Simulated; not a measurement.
Am I, 95 electrons, occupied as [Rn] 5f7 7s2.

All-electron calculation, non-relativistic Kohn-Sham, LDA (Slater exchange, Perdew-Wang correlation), spin-unpolarised, spherical densities, point nucleus; relativity is left out, which matters for an element this heavy. Program: a radial shooting solver on a logarithmic mesh with Libxc functionals.

Energy parts (hartree):
total: -27689.6443
kinetic: 27682.1926
electron-nucleus: -65710.3905
Hartree: 10787.0091
exchange-correlation: -448.4555

Orbitals (lengths in bohr, moments of r in powers of bohr; <r^-3> diverges for s and p1/2; r(90%) holds 90 % of the orbital's charge):
1s: occ. 2; eigenvalue (hartree) -3943.877; <r^2> 0.0003385; r(90%) 0.0283
2s: occ. 2; eigenvalue (hartree) -688.4498; <r^2> 0.005185; r(90%) 0.102
2p: occ. 6; eigenvalue (hartree) -666.9716; <r^2> 0.003802; r(90%) 0.0904; <r^-3> 31090
3s: occ. 2; eigenvalue (hartree) -175.1843; <r^2> 0.03110; r(90%) 0.240
3p: occ. 6; eigenvalue (hartree) -164.5688; <r^2> 0.02831; r(90%) 0.233; <r^-3> 7087
3d: occ. 10; eigenvalue (hartree) -144.6719; <r^2> 0.02135; r(90%) 0.208; <r^-3> 1295
4s: occ. 2; eigenvalue (hartree) -44.76443; <r^2> 0.1384; r(90%) 0.499
4p: occ. 6; eigenvalue (hartree) -39.80783; <r^2> 0.1384; r(90%) 0.502; <r^-3> 1857
4d: occ. 10; eigenvalue (hartree) -30.53277; <r^2> 0.1362; r(90%) 0.507; <r^-3> 312.9
4f: occ. 14; eigenvalue (hartree) -17.62635; <r^2> 0.1257; r(90%) 0.505; <r^-3> 82.00
5s: occ. 2; eigenvalue (hartree) -9.66339; <r^2> 0.5750; r(90%) 1.01
5p: occ. 6; eigenvalue (hartree) -7.70392; <r^2> 0.6246; r(90%) 1.06; <r^-3> 457.6
5d: occ. 10; eigenvalue (hartree) -4.25767; <r^2> 0.7719; r(90%) 1.20; <r^-3> 64.50
6s: occ. 2; eigenvalue (hartree) -1.32123; <r^2> 2.973; r(90%) 2.33
6p: occ. 6; eigenvalue (hartree) -0.79125; <r^2> 3.870; r(90%) 2.69; <r^-3> 67.02
5f: occ. 7; eigenvalue (hartree) -0.34509; <r^2> 1.782; r(90%) 1.93; <r^-3> 8.551
7s: occ. 2; eigenvalue (hartree) -0.12337; <r^2> 25.14; r(90%) 6.91

The highest occupied level is 7s at -3.357 eV. The electron density at the nucleus is 6.187e+05 e/bohr^3. Virial ratio -V/T = 2.00027.

Time and hardware: the calculation behind this took 2.5 s (wall time) on one thread (processor not recorded).
